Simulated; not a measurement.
The numbers below are computed, except where a source is named.
Removal energies from the livermorium ion Lv35+, [Xe] 4f14 5d10 5f(5/2: 3, 7/2: 0), by Delta-SCF beside the eigenvalue of the level emptied. Level of theory: Dirac Kohn-Sham, PBE, spin-unpolarised, spherical densities, finite nucleus; Fermi nuclear charge, rms radius of each element as measured or else 0.836 A^(1/3) + 0.57 fm (a radial shooting solver on a logarithmic mesh with Libxc functionals). Sub-shells are occupied by j as written (lower j first in brackets).

5f5/2: final configuration [Xe] 4f14 5d10 5f(5/2: 2, 7/2: 0); Delta-SCF (eV) 1075.7; -eigenvalue (eV) 1054.7
5d5/2: final configuration [Xe] 4f14 5d(3/2: 4, 5/2: 5) 5f(5/2: 3, 7/2: 0); Delta-SCF (eV) 1294.2; -eigenvalue (eV) 1272.6
5d3/2: final configuration [Xe] 4f14 5d(3/2: 3, 5/2: 6) 5f(5/2: 3, 7/2: 0); Delta-SCF (eV) 1340.5; -eigenvalue (eV) 1318.1
5p3/2: final configuration [Kr] 4d10 4f14 5s2 5p(1/2: 2, 3/2: 3) 5d10 5f(5/2: 3, 7/2: 0); Delta-SCF (eV) 1518.1; -eigenvalue (eV) 1495.3

Run times: 5 timed runs behind this needed 0.21 to 0.22 s of wall time each (median 0.22 s), on one thread (processor not recorded).
